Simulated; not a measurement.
The numbers below are computed, except where a source is named.
All-electron atom: Fr0.5- in [Rn] 7s(up 1, down 0.5) (fractional occupations, a model configuration).

Code: a radial shooting solver on a logarithmic mesh with Libxc functionals. Model: scalar-relativistic Kohn-Sham, LDA (Slater exchange, Perdew-Wang correlation), spin-polarised, spherical densities, point nucleus.

Energy parts (eV):
| part | energy |
|---|---|
| total | -659770.62 |
| kinetic | 760043.27 |
| electron-nucleus | -1658350.31 |
| Hartree | 249842.66 |
| exchange-correlation | -11306.24 |

Orbitals (lengths in bohr, moments of r in powers of bohr; r(90%) holds 90 % of the orbital's charge):
\begin{tabular}{lrrrr}
orbital & occ. & eigenvalue (eV) & <r^2> & r(90%) \\ \hline
1s up & 1 & -101341.0 & 0.0003054 & 0.0273 \\
1s down & 1 & -101341.0 & 0.0003054 & 0.0273 \\
2s up & 1 & -18538.55 & 0.004599 & 0.0970 \\
2s down & 1 & -18538.55 & 0.004599 & 0.0970 \\
2p up & 3 & -15669.56 & 0.004007 & 0.0935 \\
2p down & 3 & -15669.56 & 0.004007 & 0.0935 \\
3s up & 1 & -4570.922 & 0.02950 & 0.236 \\
3s down & 1 & -4570.921 & 0.02950 & 0.236 \\
3p up & 3 & -3762.837 & 0.03105 & 0.245 \\
3p down & 3 & -3762.836 & 0.03105 & 0.245 \\
3d up & 5 & -3001.747 & 0.02576 & 0.230 \\
3d down & 5 & -3001.746 & 0.02576 & 0.230 \\
4s up & 1 & -1103.394 & 0.1384 & 0.501 \\
4s down & 1 & -1103.392 & 0.1384 & 0.501 \\
4p up & 3 & -838.9691 & 0.1600 & 0.543 \\
4p down & 3 & -838.9678 & 0.1600 & 0.543 \\
4d up & 5 & -552.9995 & 0.1766 & 0.581 \\
4d down & 5 & -552.9980 & 0.1766 & 0.581 \\
4f up & 7 & -242.3418 & 0.1864 & 0.622 \\
4f down & 7 & -242.3403 & 0.1864 & 0.622 \\
5s up & 1 & -219.7778 & 0.6277 & 1.06 \\
5s down & 1 & -219.7750 & 0.6277 & 1.06 \\
5p up & 3 & -141.4180 & 0.8070 & 1.21 \\
5p down & 3 & -141.4142 & 0.8070 & 1.21 \\
5d up & 5 & -55.5559 & 1.223 & 1.52 \\
5d down & 5 & -55.5501 & 1.223 & 1.52 \\
6s up & 1 & -26.5573 & 3.469 & 2.52 \\
6s down & 1 & -26.5459 & 3.466 & 2.52 \\
6p up & 3 & -10.2236 & 5.862 & 3.34 \\
6p down & 3 & -10.1902 & 5.828 & 3.33 \\
7s up & 1 & -0.7437 & 40.27 & 8.96 \\
7s down & 0.5 & -0.5764 & 42.26 & 9.23 \\
\end{tabular}

The highest occupied level is 7s down at -0.576 eV. Spin moment in Bohr magnetons: 0.5. Summed over all electrons, <r^2> = 127.9 bohr^2, which gives a Langevin (diamagnetic) susceptibility term of -101 x 10^-6 cm^3/mol.

The run behind this took 0.42 s of wall time on one thread (processor not recorded).
